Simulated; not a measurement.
Reactions of C2H6AlFOSi (`C=C(F)[SiH2][O][AlH2]`).

Isolated molecules relaxed with PBE0-D4/def2-TZVP; ΔE leaves out vibrations. CCSD(T)/CBS is the MP2 limit (def2-TZVPP, def2-QZVPP) plus CCSD(T) − MP2 in def2-TZVPP, frozen cores. This one scheme is used for every species. Double bonds are as drawn, so ΔE can hold a change between cis and trans. Functionals use def2-TZVPP. B3LYP here is the variant with VWN-RPA as its local correlation; programs differ in this. Each species was taken in one conformer, which may not be the lowest. Close contacts that the SMILES don't draw, and that count in the energies: Al···F 2.08 Å in `C=C(F)[SiH2][O][AlH2]`.

```
                                                                                 reaction  B3LYP-D4 (kJ/mol)  CCSD/CBS(def2) (kJ/mol)  CCSD(T)/CBS(def2) (kJ/mol)
         `C=C(F)[SiH2][O][AlH2]` + `C=[CH][AlH2]` → `C=C(F)[SiH2][AlH2]` + `C=C[O][AlH2]`                190                      207                         205
         `C=C(F)[SiH2][O][AlH2]` + `[NH2][AlH2]` → `C=C(F)[NH][AlH2]` + `[AlH2][O][SiH3]`                 33                       45                          48
                       `C=C(F)[SiH2][O][AlH2]` + CH₃NH₂ → `C[NH][AlH2]` + `C=C(F)[SiH2]O`                 82                       88                          88
`C=C(F)[SiH2][O][AlH2]` + `[CH3][AlH][SiH3]` → `[CH3][AlH][SiH2][AlH2]` + `C=C(F)[SiH2]O`                164                      168                         166
    `C=C(F)[SiH2][O][AlH2]` + `O[SiH2][AlH2]` → `[AlH2][O][SiH2][AlH2]` + `C=C(F)[SiH2]O`                 18                       23                          25
                      `C=C(F)[SiH2][O][AlH2]` + `N=CO` → `C=C(F)[SiH2]O` + `N=C[O][AlH2]`                 59                       64                          65
  `C=C(F)[SiH2][O][AlH2]` + `OC[SiH2][SiH3]` → `[AlH2][O]C[SiH2][SiH3]` + `C=C(F)[SiH2]O`                 37                       44                          46
              `C=C(F)[SiH2][O][AlH2]` + `C/N=C/O` → `O/C=N/[CH2][AlH2]` + `C=C(F)[SiH2]O`                197                      203                         203
```

Largest T1 diagnostic: 0.015, for `N=C[O][AlH2]`.

Wall-clock times of runs on species here (6 to 14 atoms): PBE0-D4/def2-TZVPP single point (20 runs), 0.8 to 4.9 s each on 2 to 4 threads; B3LYP-D4/def2-TZVPP single point (20 runs), 1.1 to 8 s each on 2 to 4 threads; MP2/def2-QZVPP single point (18 runs), 4.2 to 45 s each on 2 to 4 threads; CCSD(T)/def2-TZVPP single point (20 runs), 6 s to 17 min each on 2 to 4 threads; PBE0-D4/def2-TZVP vibrational analysis (12 runs), 22 s to 2.8 min each on 2 to 4 threads; CCSD(T)/def2-QZVPP single point (2 runs), 77 s to 9.2 min each on 2 threads. They ran on various Arm Neoverse and Intel Xeon processors (where recorded). Some hosts were shared, and the program was a development build.
